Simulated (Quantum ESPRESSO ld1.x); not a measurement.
Values are calculated unless marked as measured or tabulated.
Problem. Coherent X-ray form factor from a spherical all-electron density. Level of theory: scalar-relativistic Kohn-Sham, PBE, spin-unpolarised, spherical densities, point nucleus (ld1.x of Quantum ESPRESSO 7.5).

| sin(theta)/lambda (1/angstrom) | f0 (electrons) |
|---|---|
| 0.05 | 81.235 |
| 0.1 | 79.092 |
| 0.15 | 75.953 |
| 0.2 | 72.268 |
| 0.25 | 68.413 |
| 0.3 | 64.630 |
| 0.4 | 57.679 |
| 0.5 | 51.677 |
| 0.6 | 46.558 |
| 0.8 | 38.482 |
| 1 | 32.349 |
| 1.25 | 26.278 |
| 1.5 | 21.624 |
| 2 | 16.058 |

The species is in the configuration that NIST lists as its ground one. Which atom or ion scatters so?

Solution. The radon ion Rn4+, [Hg] 6p2. Extrapolating in s^2 from the first two rows gives f0(0) = 81.9, near the electron count 82; among species with that count, the fall with angle is slower the higher Z, and the table is that of Z = 86; from so few rows the species is fixed only to a neighbour or two.

Time and hardware: the run behind this needed 1.6 s on one thread (processor not recorded).
